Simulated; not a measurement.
Molecular dynamics of C$_{2}$H$_{6}$AlSi, charge +1

Input:

```yaml
crystal:
  periodic: [false, false, false]
  atoms:
    - { symbol: C, position_ang: [-0.208968, -0.351927, -1.826322] }
    - { symbol: C, position_ang: [0.359879, -1.07961, -0.827699] }
    - { symbol: Si, position_ang: [0.441978, -0.482448, 0.878359] }
    - { symbol: Al, position_ang: [-0.403601, 1.51596, 1.753674] }
    - { symbol: H, position_ang: [-0.241372, -0.72431, -2.868889] }
    - { symbol: H, position_ang: [-0.663235, 0.643757, -1.662584] }
    - { symbol: H, position_ang: [0.792695, -2.063136, -1.0776] }
    - { symbol: H, position_ang: [1.153558, -1.490184, 1.675394] }
    - { symbol: H, position_ang: [-1.790159, 1.365914, 2.31717] }
    - { symbol: H, position_ang: [0.559225, 2.665974, 1.638499] }
total_charge: 1
basis:
  gaussian: { orbitals: STO-3G }
hamiltonian:
  xc: lda
md:
  timestep: 0.5
  n_steps: 400
  ensemble: nvt_nose_hoover
  temperature: 700.0
  initial_velocities: maxwell_boltzmann
  seed: 156246
  nose_hoover: { tau: 50.0, chain_length: 5 }
scf:
  lower_state_search: "off"
```

Launched with:

```bash
$ dft run input.yaml --threads 1 --pin off --max-ram 2048MiB --backend cpu --events-out ev --progress --plain --runs-dir out
```

It starts from a relaxed structure.

Output, in part (step lines, the closing report, with atoms numbered from 0; the dipole of an ion depends on the origin):

```
md step     0: t =     0.00 fs  T =   700.0 K  F+E_penalty+E_count = -16360.21115285 eV  E_kin = 0.723856 eV  conserved = -16359.48729685 eV  (15 SCF iters)
md step     1: t =     0.50 fs  T =   674.8 K  F+E_penalty+E_count = -16360.18460657 eV  E_kin = 0.697840 eV  conserved = -16359.48676696 eV  (18 SCF iters)
md step     2: t =     1.00 fs  T =   607.4 K  F+E_penalty+E_count = -16360.11335129 eV  E_kin = 0.628082 eV  conserved = -16359.48527609 eV  (18 SCF iters)
md step     3: t =     1.50 fs  T =   519.8 K  F+E_penalty+E_count = -16360.02081646 eV  E_kin = 0.537464 eV  conserved = -16359.48338033 eV  (18 SCF iters)
md step     4: t =     2.00 fs  T =   439.8 K  F+E_penalty+E_count = -16359.93657477 eV  E_kin = 0.454796 eV  conserved = -16359.48184914 eV  (18 SCF iters)
md step     5: t =     2.50 fs  T =   390.0 K  F+E_penalty+E_count = -16359.88443958 eV  E_kin = 0.403275 eV  conserved = -16359.48130444 eV  (18 SCF iters)
md step     6: t =     3.00 fs  T =   378.5 K  F+E_penalty+E_count = -16359.87301293 eV  E_kin = 0.391403 eV  conserved = -16359.48184833 eV  (18 SCF iters)
md step     7: t =     3.50 fs  T =   397.8 K  F+E_penalty+E_count = -16359.89400454 eV  E_kin = 0.411312 eV  conserved = -16359.48306721 eV  (18 SCF iters)
[... lines left out ...]
md step   397: t =   198.50 fs  T =   862.6 K  F+E_penalty+E_count = -16359.48842201 eV  E_kin = 0.892019 eV  conserved = -16359.48175299 eV  (19 SCF iters)
md step   398: t =   199.00 fs  T =   850.7 K  F+E_penalty+E_count = -16359.47577765 eV  E_kin = 0.879722 eV  conserved = -16359.48160195 eV  (19 SCF iters)
md step   399: t =   199.50 fs  T =   808.4 K  F+E_penalty+E_count = -16359.43098833 eV  E_kin = 0.835899 eV  conserved = -16359.48079062 eV  (19 SCF iters)
md step   400: t =   200.00 fs  T =   749.5 K  F+E_penalty+E_count = -16359.36841818 eV  E_kin = 0.775045 eV  conserved = -16359.47919583 eV  (20 SCF iters)
Total energy: -16359.36844201 eV, -601.1957014656 hartree
Atom 0 at    -0.158232    -0.183817    -1.685122 Å, force     2.491752    -0.945106    -3.153854 eV/Å
Atom 1 at     0.240021    -1.117473    -0.760943 Å, force     1.669377    -1.565717    -2.486950 eV/Å
Atom 2 at     0.472422    -0.568558     0.918474 Å, force     0.007326     0.086832     0.876894 eV/Å
Atom 3 at    -0.425414     1.513500     1.614943 Å, force    -0.261592     0.129320     0.953508 eV/Å
Atom 4 at     0.149245    -0.143976    -2.847230 Å, force    -0.999497    -1.015017     2.674940 eV/Å
Atom 5 at    -0.458911     0.795401    -1.430359 Å, force    -1.352416     2.025071     1.055938 eV/Å
Atom 6 at     0.845432    -2.011888    -1.230335 Å, force    -1.590000     1.355619     1.281490 eV/Å
Atom 7 at     1.267098    -1.571384     1.708145 Å, force    -0.317957     0.571387    -0.448034 eV/Å
Atom 8 at    -1.277720     1.342585     2.863227 Å, force     0.092401    -0.244395    -0.352246 eV/Å
Atom 9 at    -0.155159     2.900355     1.076374 Å, force     0.260605    -0.397994    -0.401687 eV/Å
Dipole moment:     0.171938    -0.012170     0.008120 e Å
```

The steps, from the saved trajectory:

```csv
time (fs),T (K),potential energy less start (eV),conserved less start (meV/atom)
0,700,0.000,0.00
6.5,319,0.400,0.42
13,405,0.317,0.33
19.5,498,0.234,0.07
26,378,0.384,0.42
32.5,431,0.354,0.31
39,507,0.315,0.14
45.5,482,0.390,0.53
52,424,0.503,0.33
58.5,538,0.423,0.16
65,451,0.574,0.67
71.5,395,0.664,0.35
78,582,0.504,0.28
84.5,440,0.686,0.77
91,486,0.660,0.37
97.5,580,0.587,0.39
104,422,0.780,0.76
110.5,787,0.426,0.31
117,413,0.847,0.64
123.5,633,0.647,0.75
130,686,0.627,0.39
136.5,636,0.716,0.71
143,660,0.730,0.86
149.5,935,0.484,0.36
156,653,0.813,0.92
162.5,782,0.714,0.91
169,926,0.588,0.43
175.5,777,0.770,0.95
182,616,0.954,1.09
188.5,1041,0.525,0.43
195,823,0.766,1.00
```

The run went to its last step. The conserved energy stayed within 1.3 meV per atom of its start (net change 0.81 meV per atom), so the integration is sound. A run of 0.2 ps of so small a system gives no equilibrium averages. Limits of this set-up: minimal basis.

The same pairs are bonded in the first frame and the last. Pairs count as bonded within 1.25 times the sum of covalent radii (0.12 Å more for H–H).

Last frame:

```xyz
10
Properties=species:S:1:pos:R:3
C -0.158 -0.184 -1.685
C 0.240 -1.117 -0.761
Si 0.472 -0.569 0.918
Al -0.425 1.514 1.615
H 0.149 -0.144 -2.847
H -0.459 0.795 -1.430
H 0.845 -2.012 -1.230
H 1.267 -1.571 1.708
H -1.278 1.343 2.863
H -0.155 2.900 1.076
```

The run took 4.8 min on 1 thread of AMD EPYC 7B13 (Zen 3) (shared host), peak memory 0.098 GiB.
